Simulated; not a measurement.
Basis sets compared for (EtBe-mu-OH)2 (C4H12Be2O2). Charge 0, multiplicity 1. Geometry PBE-D4/def2-SVP. The program on 4 threads of Arm Neoverse V1 on a shared host; times are rough, and most runs start from earlier orbitals.

Cartesian coordinates in Å:
```
Be 0.622 -0.440 -0.871
Be -0.721 0.385 0.820
C 1.619 -1.065 -2.106
C 2.359 -2.376 -1.777
C -1.710 1.015 2.059
C -2.214 2.456 1.852
O -0.233 0.904 -0.629
O 0.128 -0.963 0.573
H 1.000 -1.210 -3.025
H 2.359 -0.286 -2.412
H 2.989 -2.752 -2.613
H 3.035 -2.260 -0.901
H 1.653 -3.197 -1.523
H -0.387 1.712 -1.135
H -2.583 0.333 2.202
H -1.165 0.947 3.031
H -1.375 3.179 1.765
H -2.813 2.554 0.920
H -2.861 2.823 2.680
H 0.298 -1.760 1.091
```

Binding counts from free atoms (Be singlet, C triplet, O triplet, H doublet) in the same basis, without a counterpoise term.

```json
{"level": "PBE-D4/def2-SVP", "functions": "162", "energy (Eh)": "-339.0701", "HOMO (eV)": "-5.57", "LUMO (eV)": "-0.41", "binding per atom (eV)": "4.12", "wall time": "1.9 s"}
{"level": "PBE0-D4/def2-SVP", "functions": "162", "energy (Eh)": "-339.1213", "HOMO (eV)": "-6.94", "LUMO (eV)": "0.39", "binding per atom (eV)": "4.07", "wall time": "2.6 s"}
```

Estimate the rows for PBE-D4/def2-TZVP (with forces), PBE0-D4/def2-TZVP.


| level | functions | energy (Eh) | HOMO (eV) | LUMO (eV) | binding per atom (eV) | wall time |
| --- | --- | --- | --- | --- | --- | --- |
| PBE-D4/def2-TZVP (with forces) | 296 | -339.4587 | -5.65 | -0.96 | 4.09 | 4.3 s |
| PBE0-D4/def2-TZVP | 296 | -339.5033 | -6.96 | -0.27 | 4.03 | 5.5 s |
